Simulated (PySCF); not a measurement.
## How does the mean 13C shielding change from KT3/pcSseg-2 to PBE0/pcSseg-2?

Settings: PySCF, density fitting, no solvent, no relativity; the PBE0-D3(BJ)/def2-TZVP geometry of a molecule is the same in every run. Shieldings use GIAOs. KT3: no exact exchange; PBE0: 25 % exact exchange.

Mean 13C shielding (ppm):

| molecule | KT3/pcSseg-2 | PBE0/pcSseg-2 |
| --- | --- | --- |
| C1CCNC1 | 141.3 | 144.8 |
| CNO | 138.4 | 141.8 |
| ClC1CCC1 | 142.5 | 147.8 |
| CS(C)(=O)=O | 141.5 | 142.6 |
| CP(C)P(F)F | 175.4 | 179.3 |
| CC(C)=CCl | 108.4 | 105.9 |
| ClCC1CC1 | 160.2 | 163.4 |
| C[Si](C)(C)O | 182.2 | 184.8 |
| O=C(O)C(F)F | 45.7 | ? |

Q: What should PBE0/pcSseg-2 give for `O=C(O)C(F)F`?

A: The functional change moves the other 8 molecules by +2.6 ppm on average (standard deviation 2.4), which puts `O=C(O)C(F)F` at 45.7 + 2.6 = 48.3 ppm. A straight line through the pairs, y = 1.059x − 6.20, gives 42.2 ppm. The run gave 42.0 ppm: the mean change misses by 6.3, the line by 0.2 ppm.

Q: Which of the two rules would one have trusted beforehand?

A: Leaving out each listed molecule in turn and predicting it from the rest, the mean change misses by 1.86 ppm on average and the line by 2.22; so the mean change, and for `O=C(O)C(F)F` it wasn't the closer one.

Q: Is the change the same for all, and does it alter the order of the molecules?

A: Among the 8 molecules with both values given it runs from -2.5 ppm for `CC(C)=CCl` to +5.3 ppm for `ClC1CCC1`; `O=C(O)C(F)F` moves by -3.7 ppm, outside this range. The change is not of one sign for all. Of the 28 pairs among the 8, 1 changes order, the widest-spaced at KT3/pcSseg-2 being `C1CCNC1` and `CS(C)(=O)=O`, 0.2 ppm apart there.

Neither level serves as a reference here, and other classes of molecule may behave otherwise.

Wall time of the runs with 8 to 15 atoms in the input: PBE0/pcSseg-2 NMR shielding (9 runs), 18 s to 1.9 min each; KT3/pcSseg-2 NMR shielding (9 runs), 19 s to 1.8 min each. They ran on 1 to 2 threads of various AMD EPYC, Arm Neoverse and Intel Xeon processors. This isn't a like-for-like benchmark. The hosts were shared, so the times are rough.
